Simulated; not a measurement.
Reactions of `O=C=[N][Sn]([F])([F])[F]`.

Isolated molecules relaxed with PBE0-D4/def2-TZVP; ΔE leaves out vibrations. CCSD(T)/CBS is the MP2 limit (def2-TZVPP, def2-QZVPP) plus CCSD(T) − MP2 in def2-TZVPP, frozen cores. This one scheme is used for every species. Functionals use def2-TZVPP. def2 core potentials past Kr. For Hf, I, Se, Sn outer-core shells are correlated without core-valence functions, which leaves a few kJ/mol of doubt a bond. Scalar relativity is left out up to krypton. One conformer a species, not always the lowest.

```json
{"reaction": "`O=C=[N][Sn]([F])([F])[F]` + `C#N` → `N#[C][Sn]([F])([F])[F]` + `N=C=O`", "PBE0-D4 (kcal/mol)": "8.2", "ωB97M-V (kcal/mol)": "8.5", "B2PLYP (kcal/mol)": "8.7"}
{"reaction": "`O=C=[N][Sn]([F])([F])[F]` + HCl → `[F][Sn]([F])([F])[Cl]` + `N=C=O`", "PBE0-D4 (kcal/mol)": "-11.6", "ωB97M-V (kcal/mol)": "-11.0", "B2PLYP (kcal/mol)": "-10.7"}
{"reaction": "`O=C=[N][Sn]([F])([F])[F]` + `C[N](C)[Hf]([F])([Cl])[SeH]` → `[F][Sn]([F])([F])[SeH]` + `C[N](C)[Hf]([F])([Cl])[N]=C=O`", "PBE0-D4 (kcal/mol)": "-20.7", "ωB97M-V (kcal/mol)": "-20.6", "B2PLYP (kcal/mol)": "-20.8"}
{"reaction": "`O=C=[N][Sn]([F])([F])[F]` + `CBOCC` → `O=C=[N][SnH]([F])[F]` + `CCOB(C)F`", "PBE0-D4 (kcal/mol)": "-30.4", "ωB97M-V (kcal/mol)": "-30.5", "B2PLYP (kcal/mol)": "-29.4"}
{"reaction": "`O=C=[N][Sn]([F])([F])[F]` + H₂ → `[F][SnH]([F])[F]` + `N=C=O`", "PBE0-D4 (kcal/mol)": "-1.5", "ωB97M-V (kcal/mol)": "-0.7", "B2PLYP (kcal/mol)": "-0.5"}
{"reaction": "`O=C=[N][Sn]([F])([F])[F]` + HI → `[F][Sn]([F])([F])[I]` + `N=C=O`", "PBE0-D4 (kcal/mol)": "-19.5", "ωB97M-V (kcal/mol)": "-17.8", "B2PLYP (kcal/mol)": "-17.8"}
```

Problem. Give the CCSD(T)/CBS values in the same order. (Best estimate.)

Solution. Computed: 9.3, -9.7, -19.4, -28.3, 1.6, -18.2 kcal/mol.

Largest T1 diagnostic: 0.018, for `N=C=O`.

Wall-clock times of runs on species here (2 to 15 atoms): PBE0-D4/def2-TZVPP single point (16 runs), 0.05 to 7 s each on 2 to 4 threads, plus one NVIDIA H100 GPU for 3 of the runs; PBE0-D4/def2-TZVP vibrational analysis (15 runs), 0.15 s to 5 min each on 2 to 4 threads, plus one NVIDIA H100 GPU for 3 of the runs. They ran on various AMD EPYC and Arm Neoverse processors (where recorded). Some hosts and some GPUs were shared with other jobs. The program was a development build.
